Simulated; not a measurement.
Reactions of Ge₂H₁₂Si₃ (`[SiH3][GeH2][SiH2][SiH2][GeH3]`).

Isolated molecules relaxed with PBE0-D4/def2-TZVP; ΔE leaves out vibrations. CCSD(T)/CBS adds triple-zeta CCSD(T) − MP2 to the extrapolated MP2 energy (def2 sets, frozen cores). This one scheme is used for every species. DFT in def2-TZVPP. For Ga, Ge outer-core shells are correlated without core-valence functions, which leaves a few kJ/mol of doubt a bond. Scalar relativity is left out up to krypton. Each species was taken in one conformer, which may not be the lowest. Close contacts that the SMILES don't draw, and that count in the energies: Ga···O 2.32 Å in `C[CH](O)[GaH2]`; O···Ga 2.40 Å in `C[CH]([GaH2])O[SiH2][GeH3]`.

```json
{"reaction": "`[SiH3][GeH2][SiH2][SiH2][GeH3]` + H–F → `F[SiH2][GeH2][SiH3]` + `[SiH3][GeH3]`", "CCSD(T)/CBS(def2) (kJ/mol)": "?"}
{"reaction": "`[SiH3][GeH2][SiH2][SiH2][GeH3]` → `[GeH2]` + `[SiH3][SiH2][SiH2][GeH3]`", "CCSD(T)/CBS(def2) (kJ/mol)": "212"}
{"reaction": "`[SiH3][GeH2][SiH2][SiH2][GeH3]` + `[SiH3][GeH3]` → `[SiH3][GeH2][GeH2][SiH2][SiH2][GeH3]` + SiH₄", "CCSD(T)/CBS(def2) (kJ/mol)": "-25"}
{"reaction": "`[SiH3][GeH2][SiH2][SiH2][GeH3]` + trisilane → `[SiH3][SiH2][SiH2][SiH2][GeH2][SiH3]` + `[SiH3][GeH3]`", "CCSD(T)/CBS(def2) (kJ/mol)": "?"}
{"reaction": "`[SiH3][GeH2][SiH2][SiH2][GeH3]` + hydrogen peroxide → `[OH][GeH2][SiH3]` + `O[SiH2][SiH2][GeH3]`", "CCSD(T)/CBS(def2) (kJ/mol)": "?"}
{"reaction": "`[SiH3][GeH2][SiH2][SiH2][GeH3]` + `C[CH](O)[GaH2]` → `[SiH3][GeH2][SiH3]` + `C[CH]([GaH2])O[SiH2][GeH3]`", "CCSD(T)/CBS(def2) (kJ/mol)": "-65"}
{"reaction": "`[SiH3][GeH2][SiH2][SiH2][GeH3]` + H₂S → `S[SiH2][SiH2][GeH3]` + `[SiH3][GeH3]`", "CCSD(T)/CBS(def2) (kJ/mol)": "-23"}
{"reaction": "`[SiH3][GeH2][SiH2][SiH2][GeH3]` + H₂S → `[SiH3][GeH2][SH]` + `[SiH3][SiH2][GeH3]`", "CCSD(T)/CBS(def2) (kJ/mol)": "-9"}
{"reaction": "`[SiH3][GeH2][SiH2][SiH2][GeH3]` + digermane → `[SiH3][GeH2][SiH2][GeH2][GeH3]` + `[SiH3][GeH3]`", "CCSD(T)/CBS(def2) (kJ/mol)": "-16"}
{"reaction": "`[SiH3][GeH2][SiH2][SiH2][GeH3]` + CH₃OH → `CO[SiH2][GeH3]` + `[SiH3][GeH2][SiH3]`", "CCSD(T)/CBS(def2) (kJ/mol)": "-62"}
```

(1) Fill in the missing values. (An estimate is asked.)

Largest T1 diagnostic: 0.013, for `[SiH3][SiH2][SiH2][SiH2][GeH2][SiH3]`.

Results:

(1) The calculation gave: `[SiH3][GeH2][SiH2][SiH2][GeH3]` + H–F → `F[SiH2][GeH2][SiH3]` + `[SiH3][GeH3]`: -98.3 kJ/mol; `[SiH3][GeH2][SiH2][SiH2][GeH3]` + trisilane → `[SiH3][SiH2][SiH2][SiH2][GeH2][SiH3]` + `[SiH3][GeH3]`: -2.6 kJ/mol; `[SiH3][GeH2][SiH2][SiH2][GeH3]` + hydrogen peroxide → `[OH][GeH2][SiH3]` + `O[SiH2][SiH2][GeH3]`: -401.3 kJ/mol.

Wall times of runs on species here (2 to 20 atoms): PBE0-D4/def2-TZVPP single point (24 runs), 0.15 to 7 s each on 2 to 8 threads, plus one NVIDIA H100 GPU for 5 of the runs; PBE0-D4/def2-TZVP relaxation (24 runs), 0.6 to 91 s each on 2 to 8 threads, plus one NVIDIA H100 GPU for 6 of the runs; CCSD(T)/def2-TZVPP single point (24 runs), 0.25 s to 4.2 min each on 2 to 8 threads, plus one NVIDIA H100 GPU for 7 of the runs; PBE0-D4/def2-TZVP vibrational analysis (16 runs), 1.2 s to 2.9 min each on 2 to 8 threads, plus one NVIDIA H100 GPU for one of the runs. They ran on various AMD EPYC, Arm Neoverse and Intel Xeon processors (where recorded). Some hosts and some GPUs were shared, so the times are rough. The program was a development build.
